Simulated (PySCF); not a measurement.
This PySCF input asks for the NMR shieldings of `InChI=1S/C5H9GeNO2/c1-2-4-5(9-6)3-8-7-4/h3H,2H2,1,6H3`; the geometry comes from GFN2-xTB.

```python
import basis_set_exchange as bse
import numpy as np
from pyscf import gto, dft
from pyscf.prop import nmr

atoms = """
C    -2.331079   -0.140715    0.862436
C    -1.885785   -0.534364   -0.546264
C    -0.728490    0.289976   -0.981869
N    -0.804269    1.186897   -1.926354
O     0.409417    1.765126   -2.061032
C     1.258130    1.213925   -1.177860
C     0.600280    0.264308   -0.452428
O     1.029702   -0.545809    0.533717
Ge    2.670522   -0.699500    1.151600
H    -1.516440   -0.281120    1.569337
H    -2.635748    0.903073    0.884512
H    -3.171712   -0.755209    1.174633
H    -2.699763   -0.390057   -1.256606
H    -1.588649   -1.585900   -0.551092
H     2.270149    1.569438   -1.159806
H     2.431295   -1.746058    2.180513
H     3.571632   -1.128611    0.030424
H     3.112050    0.620916    1.714482
"""
names = dict.fromkeys(["C", "N", "O", "Ge", "H"], "pcSseg-1")
basis = {el: gto.basis.parse(bse.get_basis(n, elements=[el], fmt="nwchem")) for el, n in names.items()}
mol = gto.M(atom=atoms, basis=basis, charge=0, verbose=0)
mf = dft.RKS(mol, xc="PBE0")
mf.grids.level = 2
mf.grids.alignment = dft.numint.BLKSIZE   # the property module wants whole blocks of grid points
mf.conv_tol = 1e-9
mf.kernel()

calc = nmr.RKS(mf)   # GIAO
C = mf.mo_coeff
Co = C[:, mf.mo_occ > 0]
resp = mf.gen_response(singlet=True, hermi=2)
def vind(x):   # induced exchange potential for any number of trial vectors
    d = np.einsum("pi,xij,qj->xpq", C, 2 * x.reshape(-1, C.shape[1], Co.shape[1]), Co, optimize=True)
    return np.einsum("xpq,pi,qj->xij", resp(d - d.transpose(0, 2, 1)), C, Co, optimize=True).ravel()
mo1, _ = nmr.rhf.solve_mo1(calc, with_cphf=vind)
sigma = calc.kernel(mo1)
for i, s in enumerate(sigma):   # ppm
    w = np.linalg.eigvalsh((s + s.T) / 2)
    print("%2d %-2s iso %8.1f  s11 %8.1f  s22 %8.1f  s33 %8.1f" % (i, mol.atom_pure_symbol(i), w.mean(), *w))
```

Question: What does it print?

Answer: 
```
 0 C  iso    171.5  s11    160.4  s22    168.1  s33    186.0
 1 C  iso    164.7  s11    151.5  s22    169.5  s33    173.1
 2 C  iso     25.1  s11    -62.5  s22     13.9  s33    123.9
 3 N  iso   -141.5  s11   -360.6  s22   -127.3  s33     63.5
 4 O  iso    -19.9  s11   -153.4  s22    -90.2  s33    183.8
 5 C  iso     42.0  s11    -31.0  s22     40.1  s33    116.9
 6 C  iso     35.2  s11    -26.0  s22     41.6  s33     90.1
 7 O  iso    295.5  s11    214.9  s22    291.5  s33    380.2
 8 Ge iso   1406.1  s11   1293.6  s22   1298.6  s33   1626.2
 9 H  iso     30.0  s11     24.1  s22     30.9  s33     35.2
10 H  iso     30.7  s11     26.7  s22     28.7  s33     36.6
11 H  iso     30.5  s11     26.2  s22     27.2  s33     38.0
12 H  iso     28.8  s11     23.8  s22     27.3  s33     35.2
13 H  iso     28.9  s11     25.3  s22     27.5  s33     33.8
14 H  iso     23.6  s11     21.5  s22     22.1  s33     27.3
15 H  iso     26.7  s11     19.1  s22     23.0  s33     37.9
16 H  iso     26.6  s11     20.2  s22     22.3  s33     37.3
17 H  iso     26.6  s11     20.2  s22     22.3  s33     37.2
```

These numbers come from an equivalent density-fitted implementation of the same equations, which agrees with the script to about 0.01 ppm for H and up to a few tenths of a ppm for heavy atoms, so last digits may differ.

Relativistic effects, spin–orbit coupling among them, are left out; they matter for Ge and for the light atoms bonded to it.

Size and cost of the density-fitted run: 222 basis functions, 91 s wall time on 1 thread of an Arm Neoverse N1, shared host; peak memory 1.1 GiB.
